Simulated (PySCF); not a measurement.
Here is a job for PySCF: a single point on N-protonated formamide with two more electrons removed (charge +3, closed-shell singlet), held at the geometry of the monocation and not relaxed.
```python
from pyscf import gto, scf, dft

mol = gto.Mole()
mol.atom = '''
    N    -1.07973113    0.24380716    0.15769898
    C     0.40675026    0.24389944   -0.26491881
    O     1.09476993   -0.62780535    0.07307325
    H    -1.30225326    1.08418749    0.71279708
    H    -1.69531096    0.23783329   -0.66989687
    H    -1.26948531   -0.59863573    0.72730400
    H     0.62650641    1.12901100   -0.86917020
'''
mol.basis = '6-31g**'
mol.charge = 3
mol.verbose = 4
mol.build()

mf = dft.RKS(mol)
mf.xc = 'b3lyp'
mf.kernel()
```

**Question.** Estimate the number of basis functions that B3LYP/6-31G** (PySCF) returns for this input.

**Answer.** 62

**Question.** What is the computed total energy (B3LYP/6-31G**)?

**Answer.** -168.4627 Eh

**Question.** Estimate the HOMO energy that B3LYP/6-31G** returns for this input.

**Answer.** -37.08 eV
